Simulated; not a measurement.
Ideal-gas functions of `[OH][Sn]([OH])([OH])[Cl]` at 500 K and 1 bar, from a frequency run at PBE0-D4/def2-TZVP.

Molar mass 205.18 g/mol, point group C1 (symmetry number 1), electronic degeneracy 1, moments of inertia 174.41, 282.61, 294.251 u Å². Harmonic wavenumbers (cm⁻¹, unscaled): 82, 119, 150, 160, 168, 180, 187, 229, 385, 641, 657, 667, 868, 876, 893, 3872, 3880, 3882.

Use S(trans) = R[1.5 ln M + 2.5 ln T − 1.1517]; rotational temperatures θ = 24.2544 K / I; S(rot) = R[ln(√π/σ · √(T³/θAθBθC)) + 1.5]; for each mode x = 1.438777 ν̃/T, S = R[x/(eˣ − 1) − ln(1 − e⁻ˣ)] and H = RT x/(eˣ − 1); 1 cm⁻¹ = 0.0119627 kJ/mol; R = 8.31446 J/(mol·K).

Problem. By hand: the entropy, in J/(mol·K).

Solution. Translation 186.0. Rotation: θ = 0.1391, 0.0858, 0.0824 K, giving 123.5. Vibration, mode by mode: 20.34, 17.27, 15.36, 14.84, 14.44, 13.88, 13.57, 11.93, 7.88, 4.31, 4.16, 4.06, 2.58, 2.53, 2.43, 0.00, 0.00, 0.00, in all 149.6. Electronic 0.0. Sum 459.1 J/(mol·K).

Problem. By hand: H − E and G − E in kJ/mol, counted from the electronic energy.

Solution. Zero-point energy ½ × 17896 × 0.0119627 = 107.0; thermal vibration 35.5; translation, rotation and pV give 4 RT = 16.6. H − E = 159.1 kJ/mol, and G − E = 159.1 − 500 × 459.1/1000 = -70.5 kJ/mol.

Vibration gives 33 % of the entropy, 37.6 J/(mol·K) of it from the modes under 150 cm⁻¹: soft modes count most, and the harmonic formula is weakest for them. The sum counts one conformer and one mirror image; others add a mixing term.

Wall times of runs on this molecule (8 atoms): PBE0-D4/def2-TZVP relaxation, 40 s; PBE0-D4/def2-TZVP vibrational analysis, 2.2 min. They ran on 4 threads of Arm Neoverse V2. The hosts were shared, and the program was a development build.
